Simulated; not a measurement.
Results of a calculation; reference values are marked as such.
Species: neutral copernicium. Configuration: [Rn] 5f14 6d10 7s2 (a chosen configuration; the ground configuration is not known).

Level of theory: non-relativistic Kohn-Sham, exchange-only PBE, spin-polarised, spherical densities, point nucleus; relativity is left out, which matters for an element this heavy (a radial shooting solver on a logarithmic mesh with Libxc functionals).

Energy parts (Ry):
| part | energy |
|---|---|
| total | -81871.2762 |
| kinetic | 81871.2762 |
| electron-nucleus | -194088.0713 |
| Hartree | 31531.7133 |
| exchange | -1186.1944 |

Orbitals (lengths in bohr, moments of r in powers of bohr):
orbital  occ.  eigenvalue (Ry)      <r>
1s          2        -11108.44  0.01348
2s          2        -2005.414  0.05603
2p          6        -1952.763  0.04714
3s          2        -540.0556   0.1374
3p          6        -513.1536   0.1297
3d         10        -462.8479   0.1116
4s          2        -152.0396   0.2836
4p          6        -138.7694   0.2805
4d         10        -113.8092   0.2714
4f         14        -78.61520   0.2498
5s          2        -36.89784   0.5541
5p          6        -31.08336   0.5669
5d         10        -20.50661   0.5976
5f         14         -6.96094   0.6800
6s          2         -5.69996    1.164
6p          6         -3.78451    1.264
6d         10         -0.83066    1.671
7s          2         -0.31041    3.497

The highest occupied level is 7s at -4.223 eV. The density falls to 0.001 e/bohr^3 at r = 4.80 bohr. The electron density at the nucleus is 1.021e+06 e/bohr^3. Summed over all electrons, <r^2> = 91.66 bohr^2, which gives a Langevin (diamagnetic) susceptibility term of -72.6 x 10^-6 cm^3/mol. Virial ratio -V/T = 2.00000.

Cost: the run behind this took 0.54 s (wall time) on one thread (processor not recorded).
